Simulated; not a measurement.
Ideal-gas functions of C₂H₅NSi (`C[SiH]1C=N1`) at 600 K and 1 bar, from a frequency run at PBE0-D4/def2-TZVP.

Molar mass 71.15 g/mol, point group C1 (symmetry number 1), electronic degeneracy 1, moments of inertia 30.895, 116.849, 120.115 u Å². Harmonic wavenumbers (cm⁻¹, unscaled): 111, 230, 246, 585, 637, 716, 733, 779, 842, 854, 919, 1184, 1278, 1443, 1446, 1591, 2255, 3053, 3098, 3132, 3151.

Use S(trans) = R[1.5 ln M + 2.5 ln T − 1.1517]; rotational temperatures θ = 24.2544 K / I; S(rot) = R[ln(√π/σ · √(T³/θAθBθC)) + 1.5]; for each mode x = 1.438777 ν̃/T, S = R[x/(eˣ − 1) − ln(1 − e⁻ˣ)] and H = RT x/(eˣ − 1); 1 cm⁻¹ = 0.0119627 kJ/mol; R = 8.31446 J/(mol·K).

Task: By hand: the entropy, in J/(mol·K).

Result: Translation 176.6. Rotation: θ = 0.7851, 0.2076, 0.2019 K, giving 111.2. Vibration, mode by mode: 19.34, 13.37, 12.82, 6.15, 5.56, 4.77, 4.62, 4.23, 3.75, 3.67, 3.25, 1.97, 1.64, 1.20, 1.19, 0.90, 0.24, 0.05, 0.04, 0.04, 0.04, in all 88.8. Electronic 0.0. Sum 376.6 J/(mol·K).

Task: By hand: H − E and G − E in kJ/mol, counted from the electronic energy.

Result: Zero-point energy ½ × 28283 × 0.0119627 = 169.2; thermal vibration 29.4; translation, rotation and pV give 4 RT = 20.0. H − E = 218.6 kJ/mol, and G − E = 218.6 − 600 × 376.6/1000 = -7.4 kJ/mol.

Vibration gives 24 % of the entropy, 19.3 J/(mol·K) of it from the mode under 150 cm⁻¹: soft modes count most, and the harmonic formula is weakest for them. The sum counts one conformer and one mirror image; others add a mixing term.

Wall times of runs on this molecule (9 atoms): PBE0-D4/def2-TZVP relaxation, 22 s; PBE0-D4/def2-TZVP vibrational analysis, 94 s. They ran on 2 threads of Intel Xeon at 2.6 GHz. The hosts were shared, so the times are rough. The program was a development build.
